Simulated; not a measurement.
Reaction (substitution at a C–Ge bond): `[CH3][GeH]([NH2])[CH]=O` + `B1[NH][AlH][SiH2]1` → `C[N]1B[SiH2][AlH]1` + `[NH2][GeH2][CH]=O`

Program: an electronic-structure code. Geometries: PBE0-D4/def2-TZVP. ΔE: electronic, gas phase. CBS: MP2 limit from def2 TZ/QZ plus the TZ coupled-cluster correction, frozen cores. Functionals use def2-TZVPP. B3LYP here is the variant with VWN-RPA as its local correlation; programs differ in this. For Ge outer-core shells are correlated without core-valence functions, which leaves a few kJ/mol of doubt a bond. Scalar relativity is left out up to krypton. One conformer a species, not always the lowest.

Task: Is it downhill or uphill in electronic energy at CCSD(T)/CBS, and by how much? (Best estimate.)

Result: Computed: Uphill: ΔE = +71.1 kJ/mol.

Task: What do these levels give: PBE-D4, r2SCAN-D4, ωB97X-V, ωB97M-V, r2SCAN, PBE0, B3LYP, SCS-MP2/def2-TZVPP, CCSD/def2-TZVPP, MP2/def2-QZVPP, SCS-MP2/def2-QZVPP, HF/CBS(def2)? (Estimate.)

Result: The calculation gave: PBE-D4 63.1, r2SCAN-D4 68.3, ωB97X-V 66.8, ωB97M-V 69.7, r2SCAN 68.3, PBE0 65.7, B3LYP 64.8, SCS-MP2/def2-TZVPP 70.2, CCSD/def2-TZVPP 71.3, MP2/def2-QZVPP 74.0, SCS-MP2/def2-QZVPP 70.1, HF/CBS(def2) 66.0 kJ/mol.

Largest T1 diagnostic among the species: 0.015.

In def2-TZVPP, CCSD(T) changes the Hartree–Fock value by +3.5 kJ/mol (the triples alone add −0.5 kJ/mol) and MP2 changes it by +6.9 kJ/mol.

Wall-clock times of runs on species here (9 to 12 atoms): PBE-D4/def2-TZVPP single point (4 runs), 1.7 to 6.5 s each; wB97X-V/def2-TZVPP single point (4 runs), 5 to 17 s each; MP2/def2-QZVPP single point (4 runs), 13 to 72 s each; PBE0-D4/def2-TZVP vibrational analysis (2 runs), 75 s to 3 min each. They ran on 2 to 4 threads of various Arm Neoverse and Intel Xeon processors. The hosts were shared, so the times are rough. The program was a development build.
